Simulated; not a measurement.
`[CH3][GeH2][CH](F)F` + `C#CF` → `[CH3][GeH2][C]#CF` + `FCF`  (formal exchange of groups at a Ge–C bond)

Program: an electronic-structure code. Geometries: PBE0-D4/def2-TZVP. ΔE: electronic, gas phase. CCSD(T)/CBS is the MP2 limit (def2-TZVPP, def2-QZVPP) plus CCSD(T) − MP2 in def2-TZVPP, frozen cores. This one scheme is used for every species. DFT in def2-TZVPP. For Ge outer-core shells are correlated without core-valence functions, which leaves a few kJ/mol of doubt a bond. Scalar relativity is left out up to krypton. Each species was taken in one conformer, which may not be the lowest.

```csv
level,ΔE (kJ/mol)
r2SCAN-D4,-60.9
ωB97M-V,-59.4
PBE,-56.6
PBE0,-63.4
HF/def2-TZVPP,-79.3
CCSD(T)/def2-TZVPP,-69.3
MP2/def2-QZVPP,-72.1
CCSD/CBS(def2),-64.9
```

Question: What does CCSD(T)/CBS give? (Best estimate.)

Answer: Computed: -64.3 kJ/mol. The listed levels differ from it by 3.4, 4.9, 7.7, 0.9, -15.0, -5.0, -7.8, -0.6 kJ/mol.

Largest T1 diagnostic among the species: 0.013.

From PBE to PBE0 (25 % exact exchange), in def2-TZVPP and without D4, ΔE moves by −6.8 kJ/mol. In def2-TZVPP, CCSD(T) changes the Hartree–Fock value by +10.0 kJ/mol (the triples alone add +0.6 kJ/mol) and MP2 changes it by +4.3 kJ/mol.

CCSD(T)/CBS has its own doubt, a few kJ/mol and more with outer-core shells, so smaller differences from it don't rank the levels.

Wall times of runs on species here (4 to 11 atoms): PBE0-D4/def2-TZVPP single point (4 runs), 0.45 to 6.5 s each; CCSD(T)/def2-TZVPP single point (4 runs), 2.5 s to 5.2 min each. They ran on 2 to 4 threads of various AMD EPYC, Arm Neoverse and Intel Xeon processors (where recorded). Some hosts were shared, and the program was a development build.
